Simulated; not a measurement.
Cost and result for the atomization energy of `CCS[SiH2]C` (15 atoms, 14 bonds).

| atom | x (Å) | y (Å) | z (Å) |
| --- | --- | --- | --- |
| C1 | -1.4331 | 1.9541 | 0.3665 |
| C2 | -0.0172 | 1.6844 | 0.8304 |
| S3 | 0.9971 | 0.7643 | -0.3770 |
| Si4 | 0.2374 | -1.2099 | -0.1203 |
| C5 | 1.3367 | -2.3630 | -1.0894 |
| H6 | -1.4355 | 2.4989 | -0.5792 |
| H7 | -1.9684 | 2.5518 | 1.1102 |
| H8 | -1.9877 | 1.0255 | 0.2182 |
| H9 | 0.5247 | 2.6194 | 0.9861 |
| H10 | -0.0024 | 1.1430 | 1.7789 |
| H11 | -1.1719 | -1.3264 | -0.5907 |
| H12 | 0.2402 | -1.5352 | 1.3349 |
| H13 | 1.3313 | -2.1004 | -2.1495 |
| H14 | 0.9835 | -3.3925 | -0.9919 |
| H15 | 2.3653 | -2.3140 | -0.7272 |

Total charge 0; spin multiplicity 1. All single points use the PBE0-D4/def2-TZVP geometry. It is one conformer, not always the lowest. Program: an electronic-structure code. All runs use 2 threads of an AMD EPYC 7R13 on a shared host and a share of an NVIDIA H100 80 GB. Times are those of one run each, without the atoms' runs, and a repeat can differ threefold. Electronic energies, without spin–orbit coupling; frozen cores. CCSD(T)/CBS adds CCSD(T) − MP2 in def2-TZVPP to the MP2 limit, and its time is that of the two runs behind it. T1 = 0.010. B3LYP takes the VWN-RPA correlation (the form of Gaussian; ORCA's B3LYP/G).

CCSD(T)/CBS is a level of theory with its own doubt, some kJ/mol a heavy atom from the limit and from the frozen cores, so smaller differences don't rank the functionals.

| level | functions | atomization (kJ/mol) | difference from CCSD(T)/CBS | per bond |
| --- | --- | --- | --- | --- |
| MP2/def2-QZVPP | 611 | 5412.4 | -24.6 | -1.8 |
| CCSD(T)/def2-TZVPP | 317 | 5310.1 | -126.9 | -9.1 |
| r2SCAN-D4/def2-TZVPP (with forces) | 317 | 5446.8 | 9.8 | 0.7 |
| ωB97X-V/def2-TZVPP | 317 | 5454.9 | 17.9 | 1.3 |
| B3LYP-D4/def2-TZVPP (with forces) | 317 | 5433.0 | -4.0 | -0.3 |
| B2PLYP/def2-TZVPP | 317 | 5368.9 | -68.1 | -4.9 |
| PBE0-D4/def2-TZVPP | 317 | 5446.4 | 9.4 | 0.7 |
| CCSD(T)/CBS(def2) | – | 5437.0 | 0.0 | 0.0 |
| PBE-D4/def2-TZVPP (with forces) | 317 | 5489.3 | 52.3 | 3.7 |
| ωB97M-V/def2-TZVPP (with forces) | 317 | 5453.2 | 16.2 | 1.2 |

**Question.** Order the runs by time, with rough figures. (Estimate.)

**Answer.** The calculation gave: B3LYP-D4/def2-TZVPP (with forces) 2.7 s; B2PLYP/def2-TZVPP 2.7 s; PBE-D4/def2-TZVPP (with forces) 2.9 s; ωB97X-V/def2-TZVPP 3.4 s; PBE0-D4/def2-TZVPP 3.5 s; CCSD(T)/def2-TZVPP 4.2 s; ωB97M-V/def2-TZVPP (with forces) 4.2 s; r2SCAN-D4/def2-TZVPP (with forces) 4.3 s; MP2/def2-QZVPP 6 s; CCSD(T)/CBS(def2) 10 s.

In def2-TZVPP, CCSD(T) changes the Hartree–Fock value by +1198.9 kJ/mol (the triples alone add +62.1 kJ/mol) and MP2 changes it by +1226.7 kJ/mol; breaking electron pairs costs correlation energy, which Hartree–Fock lacks. From PBE to PBE0 (25 % exact exchange), in def2-TZVPP and without D4, the atomization energy moves by −37.9 kJ/mol: exact exchange takes away binding that semilocal exchange gives to molecules. The D4 term adds +53.3 kJ/mol with B3LYP and +28.2 kJ/mol with PBE0; it sums over pairs of atoms, weighted by their polarisabilities, and B3LYP, whose exchange is more repulsive, gets the larger term.
